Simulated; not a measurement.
Consider the ligand exchange at a B–C bond: `BCBS` + `[NH2][AlH2]` → `B[NH][AlH2]` + `CBS`.

Computed with an electronic-structure code on PBE0-D4/def2-TZVP structures; ΔE is electronic, products minus reactants. CBS: MP2 limit from def2 TZ/QZ plus the TZ coupled-cluster correction, frozen cores. This one scheme is used for every species. DFT in def2-TZVPP. B3LYP here is the variant with VWN-RPA as its local correlation; programs differ in this. Each species was taken in one conformer, which may not be the lowest.

```json
{"level": "LDA (SPW92)", "ΔE (kJ/mol)": "-111.3", "difference from CCSD(T)/CBS": "0.1"}
{"level": "r2SCAN-D4", "ΔE (kJ/mol)": "-110.5", "difference from CCSD(T)/CBS": "0.9"}
{"level": "B97M-V", "ΔE (kJ/mol)": "-110.6", "difference from CCSD(T)/CBS": "0.8"}
{"level": "B3LYP-D4", "ΔE (kJ/mol)": "-114.7", "difference from CCSD(T)/CBS": "-3.3"}
{"level": "ωB97M-V", "ΔE (kJ/mol)": "-113.0", "difference from CCSD(T)/CBS": "-1.6"}
{"level": "B2PLYP", "ΔE (kJ/mol)": "-116.0", "difference from CCSD(T)/CBS": "-4.6"}
{"level": "revPBE", "ΔE (kJ/mol)": "-109.2", "difference from CCSD(T)/CBS": "2.2"}
{"level": "B3LYP", "ΔE (kJ/mol)": "-116.6", "difference from CCSD(T)/CBS": "-5.2"}
{"level": "r2SCAN0", "ΔE (kJ/mol)": "-112.8", "difference from CCSD(T)/CBS": "-1.4"}
{"level": "BHLYP", "ΔE (kJ/mol)": "-118.7", "difference from CCSD(T)/CBS": "-7.3"}
{"level": "CAM-B3LYP", "ΔE (kJ/mol)": "-117.5", "difference from CCSD(T)/CBS": "-6.1"}
{"level": "SCS-MP2/def2-TZVPP", "ΔE (kJ/mol)": "-114.9", "difference from CCSD(T)/CBS": "-3.5"}
{"level": "CCSD/def2-TZVPP", "ΔE (kJ/mol)": "-114.1", "difference from CCSD(T)/CBS": "-2.7"}
{"level": "CCSD(T)/def2-TZVPP", "ΔE (kJ/mol)": "-113.5", "difference from CCSD(T)/CBS": "-2.1"}
{"level": "MP2/def2-QZVPP", "ΔE (kJ/mol)": "-112.0", "difference from CCSD(T)/CBS": "-0.6"}
{"level": "MP2/CBS(def2)", "ΔE (kJ/mol)": "-111.2", "difference from CCSD(T)/CBS": "0.2"}
{"level": "CCSD(T)/CBS", "ΔE (kJ/mol)": "-111.4", "difference from CCSD(T)/CBS": "0"}
```

Largest T1 diagnostic among the species: 0.014.

From BLYP to BHLYP (50 % exact exchange), in def2-TZVPP and without D4, ΔE moves by −3.5 kJ/mol. At CCSD(T), def2-SVP lies −13.5 kJ/mol from the extrapolated value and def2-TZVPP −2.1 kJ/mol.

CCSD(T)/CBS has its own doubt, a few kJ/mol and more with outer-core shells, so smaller differences from it don't rank the levels.

Wall-clock times of runs on species here (6 to 10 atoms): CCSD(T)/def2-SVP single point (4 runs), 0.75 to 13 s each; B3LYP-D4/def2-TZVPP single point (4 runs), 2.1 to 13 s each; B97M-V/def2-TZVPP single point (4 runs), 4.9 to 24 s each; MP2/def2-QZVPP single point (3 runs), 8.5 to 55 s each; CCSD(T)/def2-TZVPP single point (4 runs), 8 s to 2.2 min each; CCSD(T)/def2-QZVPP single point, 77 s. They ran on 2 threads of Arm Neoverse V2 or Intel Xeon at 2.5 GHz (where recorded). Some hosts were shared with other jobs. The program was a development build.
